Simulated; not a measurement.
Results of a calculation; reference values are marked as such.
All-electron atom: neutral polonium in [Xe] 4f13.5 5d10 6s2 6p4.5 (fractional occupations, a model configuration). Level of theory: scalar-relativistic Kohn-Sham, SCAN, spin-polarised, spherical densities, finite nucleus; open shells are filled with parallel spins first (spin-orbit coupling, left out, can overturn this in heavy ions); meta-GGA in the generalised Kohn-Sham scheme; Fermi nuclear charge, rms radius 5.5628 fm (a radial shooting solver on a logarithmic mesh with Libxc functionals).

X-ray form factor f0, the Fourier transform of the density (f0(0) = 84):

sin(theta)/lambda (1/angstrom),f0 (electrons)
0.05,82.655
0.1,79.242
0.15,74.963
0.2,70.652
0.25,66.608
0.3,62.855
0.4,56.085
0.5,50.198
0.6,45.170
0.8,37.272
1,31.250
1.25,25.291
1.5,20.815
2,15.640

Timing: the calculation behind this needed 0.57 s on one thread (processor not recorded).
